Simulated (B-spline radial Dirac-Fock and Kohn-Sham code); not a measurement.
# X-ray scattering factor of Ra⁸⁶⁺

System: radium as Ra⁸⁶⁺ in the configuration 1s2.

Level of theory: Dirac-Fock densities; an atomic code on a B-spline grid. f₀ is the Fourier transform of the spherical electron density, S the Waller-Hartree incoherent function, and s = sin θ/λ. The electron scattering factor follows from the Mott-Bethe formula f_e = 0.023934 Å⁻¹·(Z − f₀)/s².

| s (Å⁻¹) | f₀ | S | f_e (Å) |
| --- | --- | --- | --- |
| 0 | 2.000 | 0.000 | – |
| 0.04 | 2.000 | 0.000 | 1286.453 |
| 0.05 | 2.000 | 0.000 | 823.330 |
| 0.06 | 2.000 | 0.000 | 571.757 |
| 0.07 | 2.000 | 0.000 | 420.066 |
| 0.1 | 2.000 | 0.000 | 205.833 |
| 0.12 | 2.000 | 0.000 | 142.939 |
| 0.16 | 2.000 | 0.000 | 80.403 |
| 0.2 | 2.000 | 0.000 | 51.458 |
| 0.26 | 2.000 | 0.001 | 30.449 |
| 0.33 | 2.000 | 0.001 | 18.901 |
| 0.43 | 1.999 | 0.002 | 11.132 |
| 0.55 | 1.999 | 0.003 | 6.804 |
| 0.71 | 1.998 | 0.004 | 4.083 |
| 0.91 | 1.996 | 0.007 | 2.486 |
| 1.16 | 1.994 | 0.012 | 1.530 |
| 1.49 | 1.990 | 0.019 | 0.927 |
| 1.92 | 1.984 | 0.031 | 0.558 |
| 2.46 | 1.974 | 0.051 | 0.340 |
| 3.16 | 1.958 | 0.084 | 0.206 |
| 4.05 | 1.931 | 0.135 | 0.126 |
| 5.2 | 1.889 | 0.216 | 0.076 |
| 6.68 | 1.822 | 0.340 | 0.046 |

f₀ starts at the number of electrons, 2. The sum of ⟨r²⟩ over the electrons is 0.0005857 bohr². For an ion f_e diverges as s goes to zero, because of the net charge.

Values without a named source are computed, but for edge energies of neutral atoms, which are taken from tables.
